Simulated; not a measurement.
Values are calculated unless marked as measured or tabulated.
Isoelectronic series with 9 electrons, all held in the configuration [He] 2s2 2p5, which need not be the ground one along the series. Code: a radial shooting solver on a logarithmic mesh with Libxc functionals. Model: scalar-relativistic Kohn-Sham, r2SCAN, spin-polarised, spherical densities, finite nucleus; open shells are filled with parallel spins first (spin-orbit coupling, left out, can overturn this in heavy ions); meta-GGA in the generalised Kohn-Sham scheme; Fermi nuclear charge, rms radius of each element as measured or else 0.836 A^(1/3) + 0.57 fm. Total energies (hartree) and orbital eigenvalues (eV):

ion,E (hartree),2p down,2p up
Zr31+,-2778.66548,-3901.848,-3920.267
Mo33+,-3083.82235,-4384.918,-4404.403
Ru35+,-3405.95373,-4896.923,-4917.478
Pd37+,-3745.28003,-5438.058,-5459.686
Cd39+,-4102.03601,-6008.528,-6031.232
Sn41+,-4476.47762,-6608.548,-6632.331
Te43+,-4868.87053,-7238.346,-7263.213
Xe45+,-5279.51075,-7898.160,-7924.115
Ba47+,-5708.7036,-8588.242,-8615.289
Ce49+,-6156.7822,-9308.852,-9336.995
Nd51+,-6624.0993,-10060.27,-10089.51
Sm53+,-7111.0012,-10842.77,-10873.12
Gd55+,-7617.9361,-11656.66,-11688.12
Dy57+,-8145.3205,-12502.26,-12534.83
Er59+,-8693.6287,-13379.87,-13413.57
Yb61+,-9263.3314,-14289.85,-14324.67
Hf63+,-9854.9838,-15232.54,-15268.50
W65+,-10469.1598,-16208.31,-16245.40
Os67+,-11106.4389,-17217.53,-17255.77
Pt69+,-11767.5339,-18260.61,-18299.99
Hg71+,-12453.1014,-19337.94,-19378.48
Pb73+,-13163.9321,-20449.95,-20491.65

Estimate the row of Po75+.

Answer. E (hartree) -13900.8030; 2p down -21597.08; 2p up -21639.96.

Cost: 23 timed runs behind this needed 0.07 to 0.09 s of wall time each (median 0.07 s), on one thread (processor not recorded).
